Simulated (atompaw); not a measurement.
Plane-wave convergence, PAW (atompaw) potential for protactinium

Pa, PAW, made with atompaw 4.2.0.5 (LDA (PW92), scalar-relativistic). Core [Xe] 4f14, reference 5d10 5f2 6s2 6p6 6d1 7s1.75 7p0.25. Waves: 6s (bound): rc 2.60 bohr; 7s (bound): rc 1.95 bohr; 6p (bound): rc 3.00 bohr; 7p (bound): rc 3.00 bohr; 5d (bound): rc 1.35 bohr; 6d (bound): rc 1.25 bohr; 5f (bound): rc 3.00 bohr; 5f channel at 2.05 Ry: rc 3.00 bohr. Local part: bessel scheme, radius 2.90 bohr. Core correction: smooth core density matched at 2.05 bohr. Augmentation charge: sinc compensation charge, radius 2.55 bohr; PAW radius 3.00 bohr; waves and projectors: custom rrkj gramschmidtortho.

The pseudo-atom Hamiltonian at the reference potential is diagonalised in spherical Bessel functions j_l(qr) that vanish at 20 bohr, with q² up to the cutoff. All-electron valence levels (Ry): 6s -3.4001, 7s -0.3341, 6p -1.6813, 7p -0.1045, 5d -6.8713, 6d -0.2041, 5f -0.2088.

Question: How do the lowest levels (Ry) of each channel move with the cutoff, and are there ghosts?

Answer:

| cutoff (Ry) | s #1 | s #2 | p #1 | p #2 | p #3 | d #1 | d #2 | f #1 | Σ f·Δε (mRy) |
| --- | --- | --- | --- | --- | --- | --- | --- | --- | --- |
| 8 | -3.3990 | -0.3335 | -1.6797 | -0.0911 | 0.0439 | -1.5928 | 0.0048 | 0.0395 | 53507.5 |
| 12 | -3.3997 | -0.3340 | -1.6810 | -0.1017 | 0.0398 | -3.0853 | -0.0097 | -0.2025 | 38071.4 |
| 21 | -3.4000 | -0.3340 | -1.6813 | -0.1044 | 0.0389 | -5.3284 | -0.0291 | -0.2086 | 15605.4 |
| 30 | -3.4001 | -0.3340 | -1.6813 | -0.1044 | 0.0388 | -6.2624 | -0.0442 | -0.2087 | 6249.9 |
| 40 | -3.4001 | -0.3341 | -1.6813 | -0.1045 | 0.0388 | -6.7481 | -0.0712 | -0.2088 | 1365.7 |
| 50 | -3.4001 | -0.3341 | -1.6813 | -0.1045 | 0.0388 | -6.8549 | -0.1081 | -0.2088 | 260.9 |
| 70 | -3.4001 | -0.3341 | -1.6813 | -0.1045 | 0.0388 | -6.8690 | -0.1778 | -0.2088 | 50.1 |
| 90 | -3.4001 | -0.3341 | -1.6813 | -0.1045 | 0.0388 | -6.8707 | -0.2016 | -0.2088 | 9.6 |
| 110 | -3.4001 | -0.3341 | -1.6813 | -0.1045 | 0.0388 | -6.8711 | -0.2038 | -0.2088 | 2.7 |
| 160 | -3.4001 | -0.3341 | -1.6813 | -0.1045 | 0.0388 | -6.8713 | -0.2041 | -0.2088 | 0.5 |
| 200 | -3.4001 | -0.3341 | -1.6813 | -0.1045 | 0.0388 | -6.8713 | -0.2041 | -0.2088 | 0.3 |
| 400 | -3.4001 | -0.3341 | -1.6813 | -0.1045 | 0.0388 | -6.8714 | -0.2041 | -0.2088 | 0.0 |

Result: no extra level below or beside the all-electron valence levels (s, p, d, f tested); 10 mRy is reached at 90 Ry and 1 mRy at 160 Ry.

The atompaw run behind this took 9.9 s of wall time on one thread (processor not recorded).
